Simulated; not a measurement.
Harmonic frequencies (cm⁻¹) at PBE0-D4/def2-TZVP from the program: 155, 231, 403, 419, 623, 708, 765, 834, 942, 2127, 2188, 3889.

Each molecule was computed in one conformer, which needn't be the lowest.

Which molecule is it?
A. `C#C[SiH]F`•
B. `F[SiH][SiH2]Cl`•
C. `[OH][GeH2][S]`•
D. `[SiH3][O][GaH]`•

C.

Wall-clock times of runs on species here: PBE0-D4/def2-TZVP vibrational analysis (4 runs), 72 s to 4.7 min each. They ran on 2 to 4 threads (processor not recorded). Development build of the program.
